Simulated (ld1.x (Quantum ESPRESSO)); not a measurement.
**Building the TM potential for rubidium (Rb) (LDA (PZ), scalar-relativistic).**

rubidium, norm-conserving Troullier–Martins (Kleinman–Bylander form), made with ld1.x (Quantum ESPRESSO) 7.5 (LDA (PZ), scalar-relativistic). Core [Ar] 3d10, reference 4s2 4p6 4d0 5s0.5 5p0 (charge +0.5). Waves: 4s (bound): rc 1.25 bohr; 4p (bound): rc 1.85 bohr; 4d (bound, empty): rc 4.20 bohr. Local part: all-electron potential smoothed inside 1.65 bohr (lloc = -1). Core correction: a·sin(br)/r model core inside 0.60 bohr.

Occupied shells without a wave of their own: 5s. They enter only through the test configuration that unscreens the potential, and ld1.x also counts them in the model core charge.

(1) Estimate the cutoffs (Ry, on a coarse ladder) from which the occupation-weighted sum of valence levels, in a spherical-Bessel basis at the reference potential, stays within 10 and 1 mRy of its value at 400 Ry.

(2) Does the potential have ghost states?

(3) Which valence shell sets the plane-wave cutoff?

## Answers

(1) 55 Ry and 100 Ry.

(2) No extra level below or beside the all-electron valence levels (s, p, d, f tested).

(3) 4s: its level needs 70 Ry to come within 1 mRy, against 50 Ry for 5s.

Its largest configuration-test error is -95 meV (4s2 4p6 4d0 5s0 5p0). 1 of 9 tests not solved or not reliable. Not counted: 4s2 4p6 4d0 5s0 5p1 (solver errors, printed error -656 eV).

ld1.x takes every shell without a wave as core, so the model core holds the 5s electrons as well and exchange and correlation see them twice. This cancels in the reference configuration, but the file is broken for other ones, and its errors say nothing about a proper core correction.

Cost: the run behind this took 2.5 s of wall time on one thread (processor not recorded).
